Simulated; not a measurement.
Reactions of `OC#C[O][GaH2]`.

Program: an electronic-structure code. Geometries: PBE0-D4/def2-TZVP. ΔE: electronic, gas phase. CCSD(T)/CBS adds triple-zeta CCSD(T) − MP2 to the extrapolated MP2 energy (def2 sets, frozen cores). This one scheme is used for every species, atoms too. For atomizations the MP2-based limit and the directly extrapolated one differ by several kJ/mol either way, and by 10 to 25 for some Ge, Se and Sn compounds, so smaller differences from it don't rank the levels. Open shells (•) are unrestricted, without spin–orbit coupling. Spin–orbit coupling would lower the free atoms: a little for C, O; clearly for Ga. For As, Ga, Ge outer-core shells are correlated without core-valence functions, so the limit isn't a true one: a few kJ/mol of doubt a bond, and 10 to 20 or more in all where bonds break to atoms. Scalar relativity is left out up to krypton. Each species was taken in one conformer, which may not be the lowest.

```csv
reaction,CCSD(T)/CBS(def2) (kJ/mol)
`OC#C[O][GaH2]` + HCl → `[Cl][GaH2]` + `OC#CO`,-44
`OC#C[O][GaH2]` + GeH₄ → `OC#[C][GeH3]` + `[OH][GaH2]`,?
`OC#C[O][GaH2]` + `[CH3][AlH][OH]` → `[CH3][AlH][O][GaH2]` + `OC#CO`,4
`OC#C[O][GaH2]` + `C=CS` → `C=CSC#CO` + `[OH][GaH2]`,-72
`OC#C[O][GaH2]` + `[SiH3][SiH2]S` → `[SiH3][SiH2][S][GaH2]` + `OC#CO`,?
`OC#C[O][GaH2]` + `BCl` → `Cl[BH][GaH2]` + `OC#CO`,?
`OC#C[O][GaH2]` → 2 C• + Ga• + 3 H• + 2 O•,2906
`OC#C[O][GaH2]` + `B[AsH]N` → `B[As](N)[GaH2]` + `OC#CO`,-8
`OC#C[O][GaH2]` + `O[SiH3]` → `[SiH3][O][GaH2]` + `OC#CO`,-1
```

Task: Fill in the missing values. (Estimate.)

Result: Computed: `OC#C[O][GaH2]` + GeH₄ → `OC#[C][GeH3]` + `[OH][GaH2]`: -128.2 kJ/mol; `OC#C[O][GaH2]` + `[SiH3][SiH2]S` → `[SiH3][SiH2][S][GaH2]` + `OC#CO`: -25.6 kJ/mol; `OC#C[O][GaH2]` + `BCl` → `Cl[BH][GaH2]` + `OC#CO`: +98.9 kJ/mol.

Largest T1 diagnostic: 0.016, for `B[As](N)[GaH2]`.

Wall times of runs on species here (2 to 11 atoms): PBE0-D4/def2-TZVP relaxation (19 runs), 0.65 s to 1.7 min each; PBE0-D4/def2-TZVP vibrational analysis (18 runs), 1.5 s to 2.7 min each. They ran on 2 to 4 threads of various AMD EPYC, Arm Neoverse and Intel Xeon processors (where recorded). Some hosts were shared, so the times are rough. The program was a development build.
